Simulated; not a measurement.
Input and output for Al(SeMe2)Et3 (C8H21AlSe).

```yaml
crystal:
  periodic: [false, false, false]
  atoms:
    - {symbol: Al, position_ang: [-0.080232, 0.090232, -0.591340]}
    - {symbol: Se, position_ang: [0.008816, -0.032041, 2.048445]}
    - {symbol: C, position_ang: [1.539677, 1.158270, 2.331876]}
    - {symbol: C, position_ang: [0.950663, -1.741841, 2.215667]}
    - {symbol: H, position_ang: [2.343916, 0.909855, 1.615429]}
    - {symbol: H, position_ang: [1.890998, 1.072687, 3.376689]}
    - {symbol: H, position_ang: [1.175789, 2.184846, 2.139497]}
    - {symbol: H, position_ang: [1.781090, -1.785558, 1.487035]}
    - {symbol: H, position_ang: [1.318502, -1.864760, 3.250985]}
    - {symbol: H, position_ang: [0.209958, -2.529082, 1.982137]}
    - {symbol: C, position_ang: [1.848436, -0.102357, -1.115047]}
    - {symbol: C, position_ang: [2.011946, -0.275444, -2.638127]}
    - {symbol: H, position_ang: [2.319076, -0.972546, -0.599966]}
    - {symbol: H, position_ang: [2.431038, 0.788437, -0.784058]}
    - {symbol: H, position_ang: [3.072262, -0.382448, -2.959228]}
    - {symbol: H, position_ang: [1.474920, -1.174833, -3.009838]}
    - {symbol: H, position_ang: [1.599032, 0.591822, -3.197896]}
    - {symbol: C, position_ang: [-0.863482, 1.925994, -0.769035]}
    - {symbol: C, position_ang: [-2.061455, 2.293160, 0.122580]}
    - {symbol: H, position_ang: [-1.154762, 2.040014, -1.840751]}
    - {symbol: H, position_ang: [-0.044685, 2.670686, -0.630361]}
    - {symbol: H, position_ang: [-2.453908, 3.317306, -0.066558]}
    - {symbol: H, position_ang: [-2.913545, 1.593698, -0.016272]}
    - {symbol: H, position_ang: [-1.806511, 2.252168, 1.206033]}
    - {symbol: C, position_ang: [-1.218878, -1.530189, -0.893054]}
    - {symbol: C, position_ang: [-2.565660, -1.607973, -0.156561]}
    - {symbol: H, position_ang: [-0.606465, -2.435349, -0.669090]}
    - {symbol: H, position_ang: [-1.396383, -1.592723, -1.993001]}
    - {symbol: H, position_ang: [-3.138472, -2.536281, -0.377391]}
    - {symbol: H, position_ang: [-2.444400, -1.570410, 0.949720]}
    - {symbol: H, position_ang: [-3.227311, -0.755332, -0.418528]}
basis:
  gaussian: {orbitals: "6-31G*"}
hamiltonian: {xc: {name: revPBE}, dispersion: d3bj}
scf: {omitted_lower_state_checks: [starts]}
```

```sh
$ dft run in.yaml --threads 4 --pin off --events-out ev --progress --plain --max-ram 6963MiB
```

Output, abridged:

```
Functional definition: revPBE
2848 factors; their error is unknown
mean field evaluation 1: about -80538.5540 eV, gradient 1.1e2 eV
mean field evaluation 2: about -80484.2027 eV, gradient 1.7e2 eV
mean field evaluation 4: about -80567.8319 eV, gradient 1.1e1 eV
mean field evaluation 8: about -80568.1424 eV, gradient 2.6e-1 eV
mean field evaluation 16: about -80567.9541 eV, gradient 7.4e-4 eV
mean field -80567.95412523 eV, -2960.8177031813 hartree, gradient 7.4e-5 eV, S^2 0.000000; 0 other end points of the search recorded, 0 dependent functions left out
reference -80567.95417740 eV, -2960.8177050988 hartree; 58, 58 occupied and 158, 158 virtual orbitals, 2848 factors
Total energy: -80570.01165219 eV, -2960.8933159027 hartree
Checks for a lower state left out: starts
```

Run time 11 s (4 threads of AMD EPYC on a shared host).

The 6-31G sets use Cartesian d functions.
